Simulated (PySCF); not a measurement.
H3AsBF3, singlet, at a GFN2-xTB geometry; DF-PBE/cc-pVDZ (PySCF).

PySCF was given this input:
```python
from pyscf import gto, scf, dft

mol = gto.Mole()
mol.atom = '''
    B    -0.86145605    0.71063261    0.84580891
    F    -0.24166887    1.86215116    0.78125825
    F    -0.74578997   -0.03268126    1.91659771
    F    -1.81105390    0.44387365   -0.02309306
    As    0.81297789   -0.63435692   -0.72198113
    H     0.58763878    0.01430051   -2.04700995
    H     0.01451190   -1.81186030   -1.17320662
    H     2.06347398   -1.28191680   -1.25631681
'''
mol.basis = 'cc-pvdz'
mol.verbose = 4
mol.max_memory = 1800
mol.build()

mf = dft.RKS(mol)
mf.xc = 'pbe'
mf = mf.density_fit(auxbasis='def2-universal-jkfit')
mf.kernel()
```

### Question
Write the output that PySCF gives for this input, abridged.

### Answer

```
PySCF version 2.14.0

[INPUT] verbose = 4
[INPUT] num. atoms = 8
[INPUT] num. electrons = 68
[INPUT] charge = 0
[INPUT] spin (= nelec alpha-beta = 2S) = 0
[INPUT] symmetry False subgroup None
[INPUT] Mole.unit = angstrom
[INPUT] Symbol           X                Y                Z      unit          X                Y                Z       unit  Magmom
[INPUT]  1 B     -0.861456050000   0.710632610000   0.845808910000 AA   -1.627916002850   1.342901008085   1.598347193617 Bohr   0.0
[INPUT]  2 F     -0.241668870000   1.862151160000   0.781258250000 AA   -0.456687977133   3.518955694941   1.476364125057 Bohr   0.0
[INPUT]  3 F     -0.745789970000  -0.032681260000   1.916597710000 AA   -1.409338789748  -0.061758630806   3.621844762869 Bohr   0.0
[INPUT]  4 F     -1.811053900000   0.443873650000  -0.023093060000 AA   -3.422395867825   0.838799632411  -0.043639558778 Bohr   0.0
[INPUT]  5 As     0.812977890000  -0.634356920000  -0.721981130000 AA    1.536305557427  -1.198760844023  -1.364346602804 Bohr   0.0
[INPUT]  6 H      0.587638780000   0.014300510000  -2.047009950000 AA    1.110476354374   0.027024047342  -3.868288179760 Bohr   0.0
[INPUT]  7 H      0.014511900000  -1.811860300000  -1.173206620000 AA    0.027423516547  -3.423919742972  -2.217039199327 Bohr   0.0
[INPUT]  8 H      2.063473980000  -1.281916800000  -1.256316810000 AA    3.899400687366  -2.422471666479  -2.374094696587 Bohr   0.0

nuclear repulsion = 348.162113023947
number of shells = 35
number of NR pGTOs = 202
number of NR cGTOs = 98
basis = cc-pvdz
ecp = {}

******** <class 'pyscf.df.df_jk.DFRKS'> ********
method = DFRKS
initial guess = minao
damping factor = 0
level_shift factor = 0
DIIS = <class 'pyscf.scf.diis.CDIIS'>
diis_start_cycle = 1
diis_space = 8
diis_damp = 0
SCF conv_tol = 1e-09
SCF conv_tol_grad = None
SCF max_cycles = 50
direct_scf = False
XC library pyscf.dft.libxc version 7.1.2
    S. Lehtola, C. Steigemann, M. J. T. Oliveira, and M. A. L. Marques,  SoftwareX 7, 1–5 (2018)
XC functionals = pbe
    J. P. Perdew, K. Burke, and M. Ernzerhof,  Phys. Rev. Lett. 77, 3865 (1996)
    J. P. Perdew, K. Burke, and M. Ernzerhof,  Phys. Rev. Lett. 78, 1396 (1997)
    J. P. Perdew, K. Burke, and M. Ernzerhof,  Phys. Rev. Lett. 77, 3865 (1996)
    J. P. Perdew, K. Burke, and M. Ernzerhof,  Phys. Rev. Lett. 78, 1396 (1997)
radial grids:
    Treutler-Ahlrichs [JCP 102, 346 (1995); DOI:10.1063/1.469408] (M4) radial grids

becke partition: Becke, JCP 88, 2547 (1988); DOI:10.1063/1.454033
pruning grids: <function nwchem_prune>
grids dens level: 3
symmetrized grids: False
atomic radii adjust function: <function treutler_atomic_radii_adjust>
small_rho_cutoff = 0
Set gradient conv threshold to 3.16228e-05
Initial guess from minao.
tot grids = 106680
init E= -2561.21168409995
  HOMO = -0.309954459311427  LUMO = -0.0685231162171398  gap/eV = 6.56968
cycle= 1 E= -2561.42616238947  delta_E= -0.214  |g|= 0.779  |ddm|= 2.58
  HOMO = -0.222655568370742  LUMO = -0.0238681149089253  gap/eV = 5.40928
cycle= 2 E= -2561.21985920092  delta_E= 0.206  |g|= 1.39  |ddm|= 1.18
  HOMO = -0.258874452005251  LUMO = -0.026775677011222  gap/eV = 6.31573
cycle= 3 E= -2561.5228350627  delta_E= -0.303  |g|= 0.0374  |ddm|= 0.755
  HOMO = -0.270627275357632  LUMO = -0.035797258413476  gap/eV = 6.39005
cycle= 4 E= -2561.52318405647  delta_E= -0.000349  |g|= 0.0212  |ddm|= 0.0803
  HOMO = -0.267885113963908  LUMO = -0.0339835922704417  gap/eV = 6.36478
cycle= 5 E= -2561.52331673693  delta_E= -0.000133  |g|= 0.0039  |ddm|= 0.0278
  HOMO = -0.267905457589863  LUMO = -0.033840616287665  gap/eV = 6.36923
cycle= 6 E= -2561.52332041155  delta_E= -3.67e-06  |g|= 0.00153  |ddm|= 0.00418
  HOMO = -0.267878030407529  LUMO = -0.0338474344651196  gap/eV = 6.36830
cycle= 7 E= -2561.52332078525  delta_E= -3.74e-07  |g|= 0.000579  |ddm|= 0.00107
  HOMO = -0.267856837595672  LUMO = -0.0338391309360659  gap/eV = 6.36795
cycle= 8 E= -2561.5233208471  delta_E= -6.18e-08  |g|= 7.64e-05  |ddm|= 0.000401
  HOMO = -0.267856417697126  LUMO = -0.0338388239637393  gap/eV = 6.36794
cycle= 9 E= -2561.52332084845  delta_E= -1.36e-09  |g|= 1.62e-05  |ddm|= 7.5e-05
  HOMO = -0.267857971254245  LUMO = -0.0338395375385616  gap/eV = 6.36797
cycle= 10 E= -2561.52332084853  delta_E= -7.19e-11  |g|= 3.76e-06  |ddm|= 2.33e-05
  HOMO = -0.267857719631655  LUMO = -0.0338394154942367  gap/eV = 6.36796
Extra cycle  E= -2561.52332084853  delta_E=    0  |g|= 4.75e-06  |ddm|= 1.1e-05
converged SCF energy = -2561.52332084853
```
